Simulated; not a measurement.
Consider the redistribution: `ClB[TeH]` + `CC[SiH2][SbH2]` → `CC[SiH2][TeH]` + `Cl[BH][SbH2]`.

Isolated molecules relaxed with PBE0-D4/def2-TZVP; ΔE leaves out vibrations. CCSD(T)/CBS is the MP2 limit (def2-TZVPP, def2-QZVPP) plus CCSD(T) − MP2 in def2-TZVPP, frozen cores. Functionals use def2-TZVPP. Elements past krypton have def2 core potentials. For Sb, Te outer-core shells are correlated without core-valence functions, which leaves a few kJ/mol of doubt a bond. One conformer a species, not always the lowest.

Is it downhill or uphill in electronic energy at CCSD(T)/CBS, and by how much? (An estimate is asked.)

The program gave: Uphill: ΔE = +26.2 kJ/mol.

What do these levels give: PBE-D4, ωB97M-V, PBE, r2SCAN, HF/def2-TZVPP, HF/CBS(def2)? (An estimate is asked.)

Computed: PBE-D4 32.8, ωB97M-V 24.0, PBE 32.2, r2SCAN 30.3, HF/def2-TZVPP 16.0, HF/CBS(def2) 15.7 kJ/mol.

Largest T1 diagnostic among the species: 0.015.

From PBE to PBE0 (25 % exact exchange), in def2-TZVPP and without D4, ΔE moves by −3.7 kJ/mol. In def2-TZVPP, CCSD(T) changes the Hartree–Fock value by +12.0 kJ/mol (the triples alone add +2.4 kJ/mol) and MP2 changes it by +12.0 kJ/mol.

Wall times of runs on species here (5 to 13 atoms): PBE-D4/def2-TZVPP single point (4 runs), 1.6 to 2 s each; CCSD(T)/def2-TZVPP single point (4 runs), 35 s to 2.5 min each. They ran on 2 to 4 threads of various Arm Neoverse and Intel Xeon processors. The hosts were shared, and the program was a development build.
